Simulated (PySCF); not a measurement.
## Spinor energies of Np⁹²⁺ (neptunium, charge +92)

Start: 1s1; 1s1/2 filled at m_j = +1/2. Calculated with PySCF 2.14 in an even-tempered Gaussian basis (14 s from 390 bohr⁻², ratio 2.4; 12 p from 510 bohr⁻², ratio 2.4; 3 d from 1600 bohr⁻², ratio 2.6; 3 f from 2300 bohr⁻², ratio 2.6): generalised Hartree-Fock with the X2C-1e Hamiltonian and a Gaussian nucleus; one run each with spin-orbit coupling (SO) switched off, then screened by Boettger's factors, then bare.

```csv
spinor shell,electrons,"ε, spin-free (eV)","ε, screened SO (eV)","ε, bare SO (eV)",weight of nominal j (screened SO),"rms radius, screened SO (bohr)"
1s1/2,1,-135479.3,-135479.3,-135479.3,1.000,0.0148
```

```json
{"quantity": "E (hartree)", "spin-free": "-4978.77373", "screened SO": "-4978.77373", "bare SO": "-4978.77373"}
{"quantity": "M_J", "spin-free": "1/2", "screened SO": "1/2", "bare SO": "1/2"}
{"quantity": "⟨J²⟩", "spin-free": "0.750", "screened SO": "0.750", "bare SO": "0.750"}
{"quantity": "⟨L²⟩", "spin-free": "0.000", "screened SO": "0.000", "bare SO": "0.000"}
{"quantity": "⟨S²⟩", "spin-free": "0.750", "screened SO": "0.750", "bare SO": "0.750"}
```

Breit and QED terms are absent; they matter most for the inner s and p1/2 levels.

Densities and radii are taken from the X2C orbitals without a picture-change correction, which distorts them close to the nucleus.

Without spin-orbit coupling the j labels of p, d and f shells carry no meaning; the spin-free column gives the mean over the occupied spinors of each nl shell.
